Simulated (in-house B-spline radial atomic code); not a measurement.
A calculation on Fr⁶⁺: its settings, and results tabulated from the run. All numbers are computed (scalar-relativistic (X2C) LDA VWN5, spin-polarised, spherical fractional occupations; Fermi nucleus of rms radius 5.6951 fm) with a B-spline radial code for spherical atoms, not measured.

Command:
```bash
python run_scf.py task.json out
```
Settings (nuclear radius in fm, mass in u):
```
Z                87
configuration    [Xe] 4f14 5d10 6s2 6p1
hamiltonian      x2c
method           lda,vwn
spin_polarised   True
nucleus          fermi
rms_radius       5.6951
atomic_mass      223.01973
speed_of_light   137.035999084
```

Output (hartree, bohr):
```
 radial grid: 68 intervals, B-splines of order 8, outer radius 28.6567 bohr

 iter        energy (Eh)    residual
    1      -24234.778955    1.12e+00
    2      -24240.991765    3.53e-01
    3      -24243.125242    8.26e-02
    4      -24243.237224    2.40e-02
    5      -24243.247695    1.02e-02
    6      -24243.249570    9.46e-04
    7      -24243.249578    3.63e-04
    8      -24243.249581    7.88e-06
    9      -24243.249581    4.54e-07

 total energy                    -24243.24958
 kinetic                           28890.2419
 electron-nucleus                 -61728.1262
 Hartree                            9017.0719
 exchange-correlation               -422.4372

 orbital      occ     eigenvalue          <r>       <r^2>       <1/r>       r_max
 1s up      1.000     -3707.5436    0.0139079 0.000276827     126.484    0.007916
 1s down    1.000     -3707.5420    0.0139079 0.000276827     126.484    0.007916
 2s up      1.000      -680.2169    0.0613031  0.00452213     30.0355     0.05237
 2s down    1.000      -680.2161    0.0613031  0.00452213     30.0355     0.05237
 2p up      3.000      -579.6224     0.056439  0.00391761     22.9895     0.04348
 2p down    3.000      -579.6212     0.056439  0.00391761     22.9895     0.04348
 3s up      1.000      -169.7251     0.159986   0.0294396     10.6801      0.1486
 3s down    1.000      -169.7241     0.159986   0.0294396     10.6801      0.1486
 3p up      3.000      -141.2051       0.1625   0.0307481     8.83952      0.1493
 3p down    3.000      -141.2040       0.1625   0.0307481     8.83951      0.1493
 3d up      5.000      -112.5458      0.14836   0.0257512     8.07662       0.122
 3d down    5.000      -112.5448      0.14836   0.0257512     8.07663       0.122
 4s up      1.000       -42.9433     0.350429    0.138785     4.48078      0.3324
 4s down    1.000       -42.9418     0.350426    0.138782      4.4808      0.3324
 4p up      3.000       -33.5368     0.374024    0.159087     3.81244      0.3514
 4p down    3.000       -33.5351     0.374018    0.159081     3.81248      0.3514
 4d up      5.000       -22.8601     0.391656    0.176846     3.38966      0.3567
 4d down    5.000       -22.8583     0.391644    0.176835     3.38976      0.3567
 5s up      1.000       -10.6079     0.749391    0.628339     1.91317      0.7044
 5s down    1.000       -10.6039     0.749307    0.628151     1.91329      0.7044
 5p up      3.000        -7.7901     0.842597    0.797744     1.61376      0.7798
 5p down    3.000        -7.7854     0.842192    0.796826     1.61435      0.7798
 4f up      7.000       -11.4877     0.397244    0.186409     3.01882       0.314
 4f down    7.000       -11.4858     0.397219    0.186382     3.01896      0.3139
 5d up      5.000        -4.5753      1.02038     1.18368     1.29033      0.9054
 5d down    5.000        -4.5665      1.01802     1.17762     1.29302       0.905
 6s up      1.000        -3.3342       1.6292     2.94481    0.816461       1.526
 6s down    1.000        -3.3017      1.62442     2.92927    0.820236       1.521
 6p up      1.000        -2.6009      1.89113     3.96969    0.685342        1.77
```


One-electron X2C: radii and densities carry no picture-change correction, so inner-shell <1/r> comes out high (for 1s by about 2 % at Z = 33, 5 % at 54, 10 % at 75, 30 % at 118) and <r> low.

Timing: a run of the calculation behind this took 0.18 s of wall time on one thread (processor not recorded).
